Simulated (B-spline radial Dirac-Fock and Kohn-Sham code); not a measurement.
X-ray scattering factor of Np⁴⁷⁺

System: Np⁴⁷⁺, configuration 1s2 2s2 2p6 3s2 3p6 3d10 4s2 4p6 4d10.

The run's input, task.json:

```json
{"items": [{
  "Z": 93,
  "q": 47,
  "cfg": [[1, 0, 2], [2, 0, 2], [2, 1, 6], [3, 0, 2], [3, 1, 6], [3, 2, 10], [4, 0, 2], [4, 1, 6], [4, 2, 10]],
  "A": 237,
  "rrms": 5.7436,
  "do": ["scatter"],
  "s": [0.0, 0.05, 0.1, 0.15, 0.2, 0.25, 0.3, 0.35, 0.4, 0.45, 0.5, 0.6, 0.7, 0.8, 0.9, 1.0, 1.1, 1.2, 1.4, 1.6, 1.8, 2.0, 2.5, 3.0, 3.5, 4.0, 5.0, 6.0],
  "pz": [0, 0.1, 0.15, 0.22, 0.32, 0.46, 0.68, 1.0, 1.5, 2.1, 3.1, 4.6, 6.8, 9.9, 15.0, 21.0, 31.0, 46.0, 67.0, 99.0, 140.0],
  "hv_scatter": [1000, 2000, 10000, 17479.3, 20000, 30000, 500000, 1000000]
}]}
```

Run with: `python xray_run.py task.json out`

Model: relativistic Hartree-Fock (Dirac-Fock) wave functions, averaged over the configuration. Program: a B-spline atomic structure program. f₀ is the Fourier transform of the spherical electron density, S the Waller-Hartree incoherent function, and s = sin θ/λ. The electron scattering factor follows from the Mott-Bethe formula f_e = 0.023934 Å⁻¹·(Z − f₀)/s².

```
s (Å⁻¹)      f₀       S  f_e (Å)
      0  46.000   0.000        –
   0.05  45.955   0.036  450.386
    0.1  45.822   0.145  112.916
   0.15  45.601   0.324   50.420
    0.2  45.294   0.571   28.545
   0.25  44.905   0.882   18.418
    0.3  44.436   1.254   12.915
   0.35  43.892   1.680    9.595
    0.4  43.277   2.155    7.438
   0.45  42.597   2.673    5.957
    0.5  41.857   3.229    4.896
    0.6  40.223   4.427    3.509
    0.7  38.425   5.703    2.666
    0.8  36.517   7.016    2.112
    0.9  34.551   8.333    1.727
      1  32.574   9.633    1.446
    1.1  30.629  10.902    1.234
    1.2  28.754  12.131    1.068
    1.4  25.320  14.471    0.826
    1.6  22.409  16.665    0.660
    1.8  20.050  18.726    0.539
      2  18.190  20.651    0.448
    2.5  15.052  24.785    0.298
      3  12.890  27.929    0.213
    3.5  10.951  30.323    0.160
      4   9.167  32.245    0.125
      5   6.548  35.244    0.083
      6   5.208  37.496    0.058
```

f₀ starts at the number of electrons, 46, and has fallen to half at s ≈ 1.56 Å⁻¹. The sum of ⟨r²⟩ over the electrons is 2.423 bohr². For an ion f_e diverges as s goes to zero, because of the net charge.

Values without a named source are computed, but for edge energies of neutral atoms, which are taken from tables.
